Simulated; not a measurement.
The same group exchange along the group F, Cl, Br, I.

Calculated with an electronic-structure code (gas phase, PBE0-D4/def2-TZVP geometries, no zero-point term in ΔE). CBS: MP2 limit from def2 TZ/QZ plus the TZ coupled-cluster correction, frozen cores. Functionals use def2-TZVPP. def2 core potentials past Kr. For Br, I, Sn outer-core shells are correlated without core-valence functions, which leaves a few kJ/mol of doubt a bond. Scalar relativity is left out up to krypton. One conformer a species, not always the lowest.

```tsv
reaction	CCSD(T)/CBS(def2) (kJ/mol)
`CC(C)(C)F` + `C[NH][SnH3]` → `CC[NH][SnH3]` + `CC(C)F`	9
`CC(C)(C)Cl` + `C[NH][SnH3]` → `CC[NH][SnH3]` + `CC(C)Cl`	3
`CC(C)(C)Br` + `C[NH][SnH3]` → `CC[NH][SnH3]` + `CC(C)Br`	3
`CC(C)(C)I` + `C[NH][SnH3]` → `CC[NH][SnH3]` + `CC(C)I`	?
```

(1) Fill in the missing values. (Best estimate.)

Largest T1 diagnostic: 0.012, for `C[NH][SnH3]`.

## Answers

(1) The program gave: `CC(C)(C)I` + `C[NH][SnH3]` → `CC[NH][SnH3]` + `CC(C)I`: +1.2 kJ/mol.

Wall-clock times of runs on species here: CCSD(T)/def2-TZVPP single point (10 runs), 6.5 s to 6.8 min each. They ran on 2 to 4 threads of various AMD EPYC, Arm Neoverse and Intel Xeon processors (where recorded), plus one NVIDIA H100 GPU for 2 of the runs. Some shared hosts and GPUs; development build.
